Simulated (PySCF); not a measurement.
# What the settings do

Molecule: SMILES O=S1(=O)CCCC1, C$_{4}$H$_{8}$O$_{2}$S; geometry GFN2-xTB.

Geometry (Å), atoms numbered from 1 in this order:
```xyz
15

O     2.1535    1.2484   -0.4695
S     1.1592    0.7756    0.4541
O     1.3449    1.0923    1.8437
C    -0.5112    1.2963   -0.0907
C    -1.0516    0.0457   -0.7487
C    -0.5904   -1.1420    0.1018
C     0.9116   -1.0277    0.2433
H    -1.0626    1.5757    0.8017
H    -0.4051    2.1415   -0.7610
H    -2.1392    0.0682   -0.8263
H    -0.6369   -0.0462   -1.7541
H    -0.8817   -2.0861   -0.3596
H    -1.0554   -1.0831    1.0875
H     1.3161   -1.5328    1.1128
H     1.4445   -1.3179   -0.6569
```

All runs: PySCF 2.14.0 with density-fitted response routines, non-relativistic, gas phase unless a solvent (IEF-PCM) is named; grid level 2, GIAOs and SCF threshold 1e-9 unless changed. The yardstick, PBE0/pcSseg-1, gives these isotropic shieldings σ (ppm, equivalent atoms averaged): O1/O3 96.1, S2 155.1, C4/C7 127.9, C5/C6 159.8, H8/H9/H14/H15 28.94, H10/H11/H12/H13 29.71.

Q: What do these inputs give? (1) CAM-B3LYP/pcSseg-1; level_shift 0.3; (2) KT2/IGLO-II; max_cycle 62; scale 1.89; altered: scale 1.89; (3) PBE0/Sadlej pVTZ; (4) WP04/pcSseg-1; aux def2-universal-jfit; diis off; max_cycle 92

A: 
```
run        outcome  functions  wall time  O1/O3     S2  C4/C7  C5/C6  H8/H9/H14/H15  H10/H11/H12/H13
  1      converged        166       90 s   99.8  137.8  124.0  158.2          29.01            29.80
  2  not converged        215    3.4 min      –      –      –      –              –                –
  3      converged        248      110 s  121.7  178.7  138.6  169.0          29.15            29.81
  4  not converged        166    3.4 min      –      –      –      –              –                –
```

Times are on shared hosts with different chips, so compare them loosely.

Q: Comment on the technical settings and failures.

A: 
- Run 1: The functional differs from the yardstick's, which in itself moves the values. The level shift changes the path of the SCF (12 cycles), not the solution, provided the same state is reached.
- Run 2: All coordinates were scaled by 1.89, as happens with a wrong length unit (bohr read as Å or the reverse). The SCF stopped after 62 cycles without meeting its threshold and the cycle limit at 62, so no response property followed.
- Run 4: The SCF stopped after 92 cycles without meeting its threshold, with DIIS switched off and the cycle limit at 92, so no response property followed.

Runs 2, 4 were set up unsoundly or failed; their numbers aren't to be quoted as properties of the molecule.

Run times: 5 timed runs behind this (inputs of 15 atoms; 2 unconverged or failed) lasted 17 to 69 s of wall time each (median 41 s), on one thread of Intel Xeon Platinum 8488C (where recorded). Among them: PBE0/pcSseg-1 NMR shielding, 17 s; CAM-B3LYP/pcSseg-1 NMR shielding, 30 s; PBE0/Sadlej pVTZ NMR shielding, 41 s. Each time covers all that its run computed. Some machines were shared with other jobs.
